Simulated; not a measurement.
`O=S(=O)([O-])C(F)(F)C(F)(F)C(F)(F)C(F)(F)F`, charge -1, multiplicity 1.

(1) Give a relaxed structure at PBE0-D4/def2-TZVPD (the Gaussian-basis code of the program). (An estimate is asked.)

Answers

(1) The calculation gave: 
```xyz
17

O    -1.109   -0.254   -2.679
S    -1.766    0.630   -1.743
O    -2.548   -0.022   -0.715
O    -2.352    1.822   -2.309
C    -0.344    1.335   -0.774
F    -0.810    2.112    0.227
F     0.401    2.127   -1.578
C     0.682    0.349   -0.145
F     1.560    1.095    0.578
F     1.381   -0.256   -1.113
C     0.140   -0.753    0.810
F    -0.385   -1.750    0.100
F    -0.777   -0.253    1.646
C     1.242   -1.388    1.713
F     2.301   -1.772    1.006
F     0.735   -2.467    2.312
F     1.649   -0.555    2.665
```
This is one stationary point; other conformers may exist.

Wall-clock time of a run on this molecule (17 atoms): PBE0-D4/def2-TZVPD relaxation, 25 s. It ran on one NVIDIA H100 GPU, with 11 threads (processor not recorded). The program was a development build.
